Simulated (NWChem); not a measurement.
```csv
,SMILES,formula,geometry optimised at
A,S[Si]Cl,"SiHSCl, singlet",PBE0/def2-SVP
B,[CH3][Cd][CH3],C2H6Cd,PBE0/def2-SVP
C,[SiH]S,"SiH2S, singlet",PBE0/def2-SVP
D,C[Te]C,C2H6Te,PBE0/def2-SVP
```

Q: Rank by vertical ionisation energy (ΔSCF), lowest first, as NWChem gives it at PBE0/def2-SVP; def2 core potentials past Kr. Flexible species stand in one conformer each, which need not be the lowest.

A: D (7.78 eV), B (8.86 eV), C (9.12 eV), A (9.38 eV)
